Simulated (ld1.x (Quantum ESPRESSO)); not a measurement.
PBE TM dataset for hydrogen, non-relativistic all-electron reference.

| Property | Result |
| --- | --- |
| Element | hydrogen |
| Generator | ld1.x (Quantum ESPRESSO) 7.5 |
| Type | norm-conserving Troullier–Martins (Kleinman–Bylander form) |
| Functional | PBE |
| Relativity | non-relativistic |
| Frozen core | none |
| Valence charge | 1 |
| Reference configuration | 1s1 |
| Partial waves | 2p channel at 0.2 Ry: rc 1.20 bohr; 1s (bound): rc 1.15 bohr |
| Local potential | the s channel |
| Core correction | none |

All-electron outer shells of the reference configuration (PBE, non-relativistic, ld1.x):

```tsv
shell	level (eV)	outermost node (bohr)	outermost maximum (bohr)
1s	-6.49	–	1.03
```

What the tests gave:

```
Cutoffs needed : 21 Ry and 40 Ry (the cutoffs (Ry, on a coarse ladder) from which the occupation-weighted sum of valence levels, in a spherical-Bessel basis at the reference potential, stays within 10 and 1 mRy of its value at 400 Ry)
Ghost test     : no extra level below or beside the all-electron valence levels (p, s, d, f tested) (spherical-Bessel basis up to 400 Ry, 20 bohr box)
```

Generation and tests took about 0.25 s on one core of a shared server CPU.
